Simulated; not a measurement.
# Abstraction of F: C2HF3Si + CH2F → C2HF2Si + CH2F2

Species: C2HF3Si `C#C[Si](F)(F)F`, singlet; CH2F `[CH2]F`, doublet; C2HF2Si `C#C[Si](F)F`, doublet; CH2F2 (difluoromethane) `FCF`, singlet. A radical takes F: the energy is the difference in strength between the Si–F bond broken and the C–F bond made.

Shapes, held fixed at every level: PBE0-D4/def2-TZVP. Programs: an electronic-structure code. The zero-point and thermal change to 298 K, harmonic and unscaled (PBE0-D4/def2-TZVP), is +8.8 kJ/mol.

```csv
level,kind,ΔH(298 K) (kJ/mol),less CCSD(T)/CBS estimate,core time (sum over the molecules)
PBE-D4/def2-TZVPP,GGA,+159.3,-35.6,19 s
r2SCAN-D4/def2-TZVPP,meta-GGA,+185.6,-9.3,42 s
BHLYP-D4/def2-TZVPP,global hybrid,+198.7,+3.8,22 s
wB97X-V/def2-TZVPP,range-separated hybrid,+183.7,-11.2,59 s
B2PLYP/def2-TZVPP,double hybrid,+187.7,-7.2,36 s
CCSD(T)/def2-TZVPP,coupled cluster or CI,+191.1,-3.8,15 min
CCSD(T)/CBS estimate,coupled cluster or CI,+194.9,0.0,19 min
```

The highest level, CCSD(T)/CBS estimate, gives ΔH(298 K) = +194.9 kJ/mol; the levels span +159.3 to +198.7. The column of differences is taken from that level and isn't an error. No measured value is set beside it here. Open shells run unrestricted. The CBS estimate extrapolates MP2 from def2-TZVPP and def2-QZVPP and adds CCSD(T) − MP2 in the triple-zeta set, cores frozen. Core time is wall time times threads, on shared x86 and Arm servers, and rough.

Cost: 28 of the runs behind this (inputs of 4 to 7 atoms) took 0.5 s to 2.4 min of wall time each (median 2.7 s), on 2 to 4 threads of Arm Neoverse V1 (where recorded). Among them: PBE-D4/def2-TZVPP single point (4 runs), 0.5 to 2.1 s each; CCSD(T)/def2-TZVPP single point (4 runs), 2.5 s to 2.4 min each. This isn't a like-for-like benchmark. Some hosts were shared with other jobs. The program was a development build.
